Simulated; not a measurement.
A set of 12 reactions (ligand exchange), with CCSD(T)/CBS values in kJ/mol:

```json
{"reaction": "`N[Si]S` + H–F → `N[Si]F` + H₂S", "ΔE": "-69.1"}
{"reaction": "`O[Si](O)(F)[SiH3]` + `O[SiH3]` → `O[Si](O)([SiH3])O[SiH3]` + H–F", "ΔE": "21.7"}
{"reaction": "`[CH3][Cd][OH]` + HBr → `[CH3][Cd][Br]` + H₂O", "ΔE": "-144.6"}
{"reaction": "`[F][Ge]([F])([Cl])[Br]` + H₂S → `[F][Ge]([F])([SH])[Cl]` + HBr", "ΔE": "21.9"}
{"reaction": "`O[SiH2]N[Si](O)(F)F` + `CN[SiH3]` → `CN([SiH3])[SiH2]O` + `N[Si](O)(F)F`", "ΔE": "-0.6"}
{"reaction": "`C=C=C[SiH2]C` + `BN` → `BN[SiH2]C` + `C=C=C`", "ΔE": "-27.8"}
{"reaction": "`CCB(Cl)Br` + HCl → `ClB(Cl)Br` + `CC`", "ΔE": "-62.9"}
{"reaction": "`[F][Hf]([F])([F])[Br]` + HCl → `[F][Hf]([F])([Cl])[Br]` + H–F", "ΔE": "13.6"}
{"reaction": "`NC[Se][SiH3]` + `O=C[SiH](O)Cl` → `O=C[SiH](Cl)O[SiH3]` + `NC[SeH]`", "ΔE": "-32.9"}
{"reaction": "`C=[CH][Al]([F])[SiH3]` + `BC[SiH2]S` → `BC[SiH2]S[SiH3]` + `C=[CH][AlH][F]`", "ΔE": "-56.2"}
{"reaction": "`C=[CH][In]([F])[F]` + `OCC(F)(F)F` → `[F][In]([F])[O]CC(F)(F)F` + `C=C`", "ΔE": "-25.7"}
{"reaction": "`N[Si](N)([SiH3])[SiH3]` + `BN[SiH3]` → `BN([SiH3])[SiH3]` + `N[SiH](N)[SiH3]`", "ΔE": "-44.1"}
```

Isolated molecules relaxed with PBE0-D4/def2-TZVP; ΔE leaves out vibrations. CBS: MP2 limit from def2 TZ/QZ plus the TZ coupled-cluster correction, frozen cores. Small cases extrapolate CCSD(T) itself. Functionals use def2-TZVPP. B3LYP here is the variant with VWN-RPA as its local correlation; programs differ in this. def2 core potentials past Kr. For Br, Cd, Ge, Hf, In, Se outer-core shells are correlated without core-valence functions, which leaves a few kJ/mol of doubt a bond. Scalar relativity is left out up to krypton. Each species was taken in one conformer, which may not be the lowest. Close contacts that the SMILES don't draw, and that count in the energies: F···In 2.52 Å in `[F][In]([F])[O]CC(F)(F)F`.

(1) Give the mean, mean absolute and largest difference (level minus CCSD(T)/CBS, kJ/mol) for: PBE-D4, PBE0-D4, B3LYP-D4, ωB97X-V, ωB97M-V, B2PLYP, PBE, PBE0, B3LYP, MP2/def2-TZVPP, CCSD/def2-TZVPP, HF/def2-QZVPP, MP2/def2-QZVPP, MP2/CBS(def2). (Best estimate.)

The largest T1 diagnostic in the set is 0.016, for `C=[CH][In]([F])[F]` (customary mark 0.02).

CCSD(T)/CBS is a level of theory with its own doubt, and the functionals carry their triple-zeta basis error, so these figures describe this set and don't rank the functionals.

## Answers

(1) Computed: 
```tsv
level	mean	mean absolute	largest
PBE-D4	8.4	10.0	24.6
PBE0-D4	5.3	6.6	16.9
B3LYP-D4	2.1	4.6	9.3
ωB97X-V	2.1	4.0	12.1
ωB97M-V	0.8	3.7	8.7
B2PLYP	1.7	5.4	9.3
PBE	9.5	11.6	24.6
PBE0	6.3	7.9	16.5
B3LYP	3.9	8.7	16.2
MP2/def2-TZVPP	-0.3	4.1	-9.9
CCSD/def2-TZVPP	0.7	3.9	-7.5
HF/def2-QZVPP	-5.5	13.2	-27.9
MP2/def2-QZVPP	-1.2	4.0	-12.6
MP2/CBS(def2)	-1.6	4.5	-14.3
```

Wall times of runs on species here (2 to 15 atoms): PBE-D4/def2-TZVPP single point (43 runs), 0.2 to 7 s each on 2 to 4 threads, plus one NVIDIA H100 GPU for 5 of the runs; B97M-V/def2-TZVPP single point (36 runs), 0.45 to 16 s each on 2 to 4 threads, plus one NVIDIA H100 GPU for one of the runs; MP2/def2-QZVPP single point (31 runs), 4.2 to 49 s each on 2 to 4 threads, plus one NVIDIA H100 GPU for 5 of the runs; PBE0-D4/def2-TZVP vibrational analysis (36 runs), 0.8 s to 3.8 min each on 2 to 4 threads, plus one NVIDIA H100 GPU for one of the runs. They ran on various AMD EPYC, Arm Neoverse and Intel Xeon processors (where recorded). Some hosts and some GPUs were shared, and the program was a development build.
